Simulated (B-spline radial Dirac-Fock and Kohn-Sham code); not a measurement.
Fm⁷⁺: photoemission with 5010 eV photons

System: fermium as Fm⁷⁺ in the configuration [Rn] 5f7.

The run's input, task.json:

```json
{"items": [{
  "Z": 100,
  "q": 7,
  "cfg": [[1, 0, 2], [2, 0, 2], [2, 1, 6], [3, 0, 2], [3, 1, 6], [3, 2, 10], [4, 0, 2], [4, 1, 6], [4, 2, 10], [4, 3, 14], [5, 0, 2], [5, 1, 6], [5, 2, 10], [5, 3, 7], [6, 0, 2], [6, 1, 6]],
  "A": 257,
  "rrms": 5.8852,
  "do": ["binding", "quiet", "photo", "scan"],
  "hv": [55.9, 61.5, 79.4, 86.6, 96.5, 105.0, 130.0, 233.0, 340.0, 353.0, 358.0, 1390.0, 5010.0, 6970.0, 9510.0, 10400.0, 14200.0, 19000.0, 22100.0, 23800.0, 25300.0, 36000.0, 52900.0]
}]}
```

Launch: `python xray_run.py task.json out`

Model: independent-particle photoionisation in a Dirac-Hartree-Slater potential with a Latter tail, all multipoles, thresholds from Dirac-Fock ΔSCF. Program: a radial atomic solver. The asymmetry parameter β is from the dipole term alone. Kinetic energies are from the vacuum level. Open shells are spread statistically over j, without multiplet splitting.

The last column is dσ/dΩ = σ/(4π) · [1 + β P₂(cos θ)] at θ = 0° from the polarisation vector of linearly polarised light.

```tsv
subshell	electrons	binding (eV)	kinetic (eV)	σ (kb)	β	dσ/dΩ (kb/sr)
3d3/2	4	4880.3	129.7	120	0.33	12.7
3d5/2	6	4620.1	389.9	?	?	?
4s	2	2084.0	2926.0	5.70	1.59	1.17
4p1/2	2	1884.5	3125.5	7.16	1.59	1.48
4p3/2	4	1509.3	3500.7	19.3	1.54	3.92
4d3/2	4	1196.3	3813.7	21.4	1.34	3.98
4d5/2	6	1129.7	3880.3	28.9	1.37	5.45
4f5/2	6	716.0	4294.0	11.3	1.07	1.86
4f7/2	8	698.1	4311.9	13.8	1.03	2.23
5s	2	579.8	4430.2	1.79	1.64	0.375
5p1/2	2	495.3	4514.7	2.11	1.70	0.454
5p3/2	4	398.5	4611.5	5.15	1.64	1.08
5d3/2	4	271.4	4738.6	4.64	1.42	0.895
5d5/2	6	256.5	4753.5	6.17	1.41	1.19
5f5/2	3	117.6	4892.4	0.852	1.08	0.141
5f7/2	4	115.1	4894.9	1.03	1.04	0.167
6s	2	169.6	4840.4	0.444	1.65	0.0936
6p1/2	2	138.6	4871.4	0.476	1.72	0.103
6p3/2	4	117.4	4892.6	1.10	1.66	0.233
```

Question: What are σ and β for 3d5/2?

Answer: σ = 162 kb, the largest of all subshells and 39 % of the total, and β = 0.68, which gives dσ/dΩ = 21.7 kb/sr.

Run: 8.9 s of CPU time on 1 thread of Neoverse-N1 (shared host), peak memory 0.40 GiB.

Values without a named source are computed, but for edge energies of neutral atoms, which are taken from tables.
